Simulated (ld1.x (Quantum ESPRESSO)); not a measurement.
**Rn (Z = 86): ultrasoft pseudisation with PBE, scalar-relativistic reference atom.**

ld1.x (Quantum ESPRESSO) 7.5 was run on this input:

```
&input
   title='Rn', zed=86., rel=1, dft='PBE', iswitch=3,
   config='[Xe] 4f14 5d10 6s2 6p6',
   nld=3, rlderiv=2.60, eminld=-5.0, emaxld=5.0, deld=0.02
 /
 &inputp
   pseudotype=3, tm=.true., lloc=-1, rcloc=2.15,
   nlcc=.false.,
   which_augfun='PSQ', rmatch_augfun=0.65,
   file_pseudopw='Rn.UPF', file_wfcaegen='ae.wfc', file_wfcncgen='nc.wfc', file_beta='beta', file_chi='chi', file_wfcusgen='us.wfc'
 /
6
6S  1  0   2.00   0.00  1.60  1.80  0.0
6S  1  0   0.00   0.55  1.60  1.80  0.0
6P  2  1   6.00   0.00  1.80  2.40  0.0
6P  2  1   0.00   0.60  1.80  2.40  0.0
5D  3  2  10.00   0.00  0.85  1.15  0.0
5D  3  2   0.00   0.05  0.85  1.15  0.0
 &test
   configts(1)='5d10 6s2 6p6'
 /
```

Command:

```bash
ld1.x < Rn.in > Rn.out
```

Resulting log (shortened: banner, matrices, multipoles, cross overlaps and the repeated all-electron block are left out):

```
Program LD1 v.7.5
     --------------------------- All-electron run ----------------------------

     Rn
     scalar relativistic calculation

     atomic number is 86.00
     dft =PBE   lsd =0 sic =0 latt =0  beta=0.20 tr2=1.0E-14
     Exchange-correlation= PBE
                           (   1   4   3   4   0   0   0)
     mesh =1285 r(mesh) =  99.05277 a.u. xmin = -7.00 dx = 0.01250
     1 Ry =  13.60569312 eV, c = 137.03599908

     n l     nl                  e(Ry)          e(Ha)          e(eV)
     1 0     1S 1( 2.00)     -7250.8474     -3625.4237    -98652.8048
     2 0     2S 1( 2.00)     -1320.3284      -660.1642    -17963.9834
     2 1     2P 1( 6.00)     -1119.0420      -559.5210    -15225.3414
     3 0     3S 1( 2.00)      -323.8099      -161.9049     -4405.6580
     3 1     3P 1( 6.00)      -266.9205      -133.4603     -3631.6391
     4 0     4S 1( 2.00)       -77.1978       -38.5989     -1050.3295
     4 1     4P 1( 6.00)       -58.5804       -29.2902      -797.0274
     3 2     3D 1(10.00)      -212.5576      -106.2788     -2891.9934
     5 0     5S 1( 2.00)       -14.8207        -7.4103      -201.6453
     5 1     5P 1( 6.00)        -9.3917        -4.6958      -127.7804
     4 2     4D 1(10.00)       -38.1697       -19.0848      -519.3251
     4 3     4F 1(14.00)       -15.9245        -7.9623      -216.6643
     5 2     5D 1(10.00)        -3.4005        -1.7002       -46.2660
     6 0     6S 1( 2.00)        -1.6081        -0.8040       -21.8787
     6 1     6P 1( 6.00)        -0.5670        -0.2835        -7.7151

     final scf error:  1.4E-15 reached in  26 iterations

     Etot =  -47113.202978 Ry,  -23556.601489 Ha, -641007.781760 eV

     Ekin =   54073.064525 Ry,   27036.532263 Ha,  735701.522153 eV
     Encl = -118251.269347 Ry,  -59125.634674 Ha,-1608890.482141 eV
     Eh   =   17904.137059 Ry,    8952.068529 Ha,  243598.194452 eV
     Exc  =    -839.135215 Ry,    -419.567608 Ha,  -11417.016224 eV

     normalization and overlap integrals

     s(1S/1S) =  1.000000  <r> =   0.0150  <r2> =    0.0003  r(max) =   0.0092
     s(2S/2S) =  1.000000  <r> =   0.0632  <r2> =    0.0047  r(max) =   0.0534
     s(2P/2P) =  1.000000  <r> =   0.0580  <r2> =    0.0041  r(max) =   0.0449
     s(3S/3S) =  1.000000  <r> =   0.1631  <r2> =    0.0304  r(max) =   0.1508
     s(3P/3P) =  1.000000  <r> =   0.1660  <r2> =    0.0320  r(max) =   0.1527
     s(4S/4S) =  1.000000  <r> =   0.3565  <r2> =    0.1434  r(max) =   0.3356
     s(4P/4P) =  1.000000  <r> =   0.3817  <r2> =    0.1654  r(max) =   0.3572
     s(3D/3D) =  1.000000  <r> =   0.1506  <r2> =    0.0265  r(max) =   0.1235
     s(5S/5S) =  1.000000  <r> =   0.7687  <r2> =    0.6608  r(max) =   0.7194
     s(5P/5P) =  1.000000  <r> =   0.8707  <r2> =    0.8521  r(max) =   0.8051
     s(4D/4D) =  1.000000  <r> =   0.3987  <r2> =    0.1832  r(max) =   0.3617
     s(4F/4F) =  1.000000  <r> =   0.4072  <r2> =    0.1963  r(max) =   0.3192
     s(5D/5D) =  1.000000  <r> =   1.0766  <r2> =    1.3274  r(max) =   0.9353
     s(6S/6S) =  1.000000  <r> =   1.8635  <r2> =    3.9096  r(max) =   1.6416
     s(6P/6P) =  1.000000  <r> =   2.4794  <r2> =    7.0557  r(max) =   2.0558

     ------------------------ End of All-electron run ------------------------

     --------------------- Generating US pseudopotential ---------------------

      Generating local potential from pseudized AE potential:
      Matching radius rcloc =   2.1500

      Local pseudo, rcloc= 2.161 Estimated cut-off energy=     5.42 Ry
      Wfc-us  6S rcutus= 1.814  Estimated cut-off energy=    14.16 Ry
      Wfc-us  6S rcutus= 1.814  Estimated cut-off energy=    18.12 Ry
      Wfc-us  6P rcutus= 2.388  Estimated cut-off energy=    13.58 Ry
      Wfc-us  6P rcutus= 2.388  Estimated cut-off energy=    16.62 Ry
      Wfc-us  5D rcutus= 1.157  Estimated cut-off energy=    86.19 Ry
      Wfc-us  5D rcutus= 1.157  Estimated cut-off energy=    97.49 Ry

     Q pseudized with Bessel functions
     Expected ecutrho=     886.5136 due to l1=  2   l2=  2

     ------------------- End of pseudopotential generation -------------------

     Computing logarithmic derivative in   2.59068
     Computing logarithmic derivative in   2.59068
     Computing the partial wave expansion
     R is outside the sphere for l=    0 j= 0.00
     R is outside the sphere for l=    0 j= 0.00
     R is outside the sphere for l=    1 j= 0.00
     R is outside the sphere for l=    1 j= 0.00
     R is outside the sphere for l=    2 j= 0.00
     R is outside the sphere for l=    2 j= 0.00

     ---------------------- Testing the pseudopotential ----------------------

     Rn
     scalar relativistic calculation

     atomic number is 86.00   valence charge is 18.00
     dft =PBE   lsd =0 sic =0 latt =0  beta=0.20 tr2=1.0E-14
     mesh =1285 r(mesh) =  99.05277 xmin = -7.00 dx = 0.01250

     n l     nl             e AE (Ry)        e PS (Ry)    De AE-PS (Ry)
     3 2     5D   1(10.00)       -3.40048       -3.40048       -0.00000
     1 0     6S   1( 2.00)       -1.60805       -1.60806        0.00000
     2 1     6P   1( 6.00)       -0.56705       -0.56705        0.00000

     eps = 6.8E-17  iter =  6

     Etot =  -47113.202978 Ry,  -23556.601489 Ha, -641007.781760 eV
     Etotps =  -220.410239 Ry,    -110.205120 Ha,   -2998.834077 eV

     Ekin =     123.533034 Ry,      61.766517 Ha,    1680.752545 eV
     Encl =    -436.935172 Ry,    -218.467586 Ha,   -5944.805871 eV
     Ehrt =     186.248820 Ry,      93.124410 Ha,    2534.044283 eV
     Ecxc =     -21.629884 Ry,     -10.814942 Ha,    -294.289568 eV
     Epseu=     -71.627036 Ry,     -35.813518 Ha,    -974.535467 eV

     ---------------------- End of pseudopotential test ----------------------
```

Generation and configuration tests took about 2.1 s on one core of a shared server CPU.
